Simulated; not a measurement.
Results of a calculation; reference values are marked as such.
Species: Ac. Configuration: [Rn] 6d1 7s2 (the NIST ground configuration). Code: a radial shooting solver on a logarithmic mesh with Libxc functionals. Model: Dirac Kohn-Sham, BLYP, spin-unpolarised, spherical densities, finite nucleus; open shells fill j = l - 1/2 first; Fermi nuclear charge, rms radius 5.6697 fm.

X-ray form factor f0, the Fourier transform of the density (f0(0) = 89):

| sin(theta)/lambda (1/angstrom) | f0 (electrons) |
|---|---|
| 0.05 | 87.134 |
| 0.1 | 83.057 |
| 0.15 | 78.629 |
| 0.2 | 74.334 |
| 0.25 | 70.223 |
| 0.3 | 66.363 |
| 0.4 | 59.516 |
| 0.5 | 53.665 |
| 0.6 | 48.563 |
| 0.8 | 40.224 |
| 1 | 33.903 |
| 1.25 | 27.793 |
| 1.5 | 23.018 |
| 2 | 16.902 |

The run behind this took 0.19 s (wall time) on one thread of Arm Neoverse V2. The host was shared with other jobs, which can slow a run.
